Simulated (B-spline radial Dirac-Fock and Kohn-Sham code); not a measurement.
**Form factor and incoherent scattering function of Rn¹³⁺**

System: Rn¹³⁺ in the configuration [Xe] 4f14 5d5.

The run's input, task.json:

```json
{"items": [{
  "Z": 86,
  "q": 13,
  "cfg": [[1, 0, 2], [2, 0, 2], [2, 1, 6], [3, 0, 2], [3, 1, 6], [3, 2, 10], [4, 0, 2], [4, 1, 6], [4, 2, 10], [4, 3, 14], [5, 0, 2], [5, 1, 6], [5, 2, 5]],
  "A": 222,
  "rrms": 5.6915,
  "do": ["scatter"],
  "s": [0.0, 0.08, 0.09, 0.11, 0.13, 0.16, 0.19, 0.23, 0.28, 0.34, 0.41, 0.49, 0.6, 0.72, 0.87, 1.05, 1.26, 1.53, 1.84, 2.22, 2.68, 3.24, 3.91],
  "pz": [0, 0.1, 0.2, 0.3, 0.4, 0.5, 0.6, 0.8, 1.0, 1.2, 1.4, 1.6, 1.8, 2.0, 2.5, 3.0, 4.0, 5.0, 7.0, 10.0, 15.0, 20.0, 30.0, 40.0, 60.0, 100.0],
  "hv_scatter": [2000, 5000, 8047.8, 30000, 50000, 100000, 200000, 500000]
}]}
```

Run with: `python xray_run.py task.json out`

Model: configuration-average Dirac-Fock orbitals. Program: a B-spline atomic structure program. f₀ is the Fourier transform of the spherical electron density, S the Waller-Hartree incoherent function, and s = sin θ/λ.

```tsv
s (Å⁻¹)	f₀	S
0	73.000	0.000
0.08	72.191	0.700
0.09	71.979	0.879
0.11	71.487	1.294
0.13	70.907	1.774
0.16	69.882	2.602
0.19	68.690	3.534
0.23	66.879	4.893
0.28	64.339	6.697
0.34	61.031	8.910
0.41	57.035	11.455
0.49	52.558	14.263
0.6	46.922	17.941
0.72	41.661	21.679
0.87	36.262	25.814
1.05	31.016	29.955
1.26	26.051	33.998
1.53	21.182	38.517
1.84	17.461	43.089
2.22	14.755	47.911
2.68	12.595	52.515
3.24	10.297	56.498
3.91	7.933	59.791
```

f₀ starts at the number of electrons, 73, and has fallen to half at s ≈ 0.86 Å⁻¹. The sum of ⟨r²⟩ over the electrons is 17.37 bohr².

Values without a named source are computed, but for edge energies of neutral atoms, which are taken from tables.
